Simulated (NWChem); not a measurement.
```
                     SMILES     formula       geometry optimised at
-  ------------------------  ----------  --------------------------
A                   ClC(F)F      CHClF2  B3LYP/6-31G* (spherical d)
B  [OH][Ge]([Cl])([OH])[OH]    GeH3O3Cl         PBE-D3(BJ)/def2-SVP
C       [Si@H]1(CC(=O)O1)Cl  C2H3ClO2Si         PBE-D3(BJ)/def2-SVP
D            Cl[SiH2][GeH3]    GeSiH5Cl         PBE-D3(BJ)/def2-SVP
```

**Question.** Rank by dipole moment, lowest first, as NWChem gives it at KT2/6-31G*. Flexible species stand in one conformer each, which need not be the lowest.

**Answer.** B (0.89 D), A (1.43 D), D (1.73 D), C (3.43 D)
